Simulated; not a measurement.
Reactions of CH5ClOSSi, SMILES `OC[SiH](S)Cl`.

Gas-phase electronic energies from the program, PBE0-D4/def2-TZVP geometries. CCSD(T)/CBS is the MP2 limit (def2-TZVPP, def2-QZVPP) plus CCSD(T) − MP2 in def2-TZVPP, frozen cores. This one scheme is used for every species, atoms too. DFT in def2-TZVPP. Open shells (•) are unrestricted, without spin–orbit coupling. Spin–orbit coupling would lower the free atoms: a little for C, Cl, O, S, Si. Each species was taken in one conformer, which may not be the lowest.

```tsv
reaction	CCSD(T)/CBS(def2) (eV)
`OC[SiH](S)Cl` → CH₃OH + `S[Si]Cl`	1.31
`OC[SiH](S)Cl` → `C[Si](O)(S)Cl`	-2.38
`OC[SiH](S)Cl` + H–F → `FC[SiH](S)Cl` + H₂O	0.10
`OC[SiH](S)Cl` + H₂ → `S[SiH2]Cl` + CH₃OH	?
`OC[SiH](S)Cl` + H₂ → `OC[SiH2]S` + HCl	?
`OC[SiH](S)Cl` + CH₃NH₂ → `CN[SiH](S)Cl` + CH₃OH	-0.82
`OC[SiH](S)Cl` → C• + Cl• + 5 H• + O• + S• + Si•	35.66
`OC[SiH](S)Cl` → `O[SiH](S)CCl`	-0.42
`OC[SiH](S)Cl` → `[CH2]` (triplet) + `O[SiH](S)Cl`	?
`OC[SiH](S)Cl` + H₂O → `OC[SiH](O)S` + HCl	0.04
```

Question: Fill in the missing values. (An estimate is asked.)

Answer: the program gave: `OC[SiH](S)Cl` + H₂ → `S[SiH2]Cl` + CH₃OH: -0.26 eV; `OC[SiH](S)Cl` + H₂ → `OC[SiH2]S` + HCl: +0.87 eV; `OC[SiH](S)Cl` → `[CH2]` (triplet) + `O[SiH](S)Cl`: +2.74 eV.

Largest T1 diagnostic: 0.014, for `S[Si]Cl`.

Wall times of runs on species here (2 to 11 atoms): CCSD(T)/def2-QZVPP single point (7 runs), 0.15 to 87 s each; MP2/def2-QZVPP single point (10 runs), 4.9 to 26 s each. They ran on 2 to 4 threads of various AMD EPYC and Arm Neoverse processors (where recorded). Some hosts were shared, and the program was a development build.
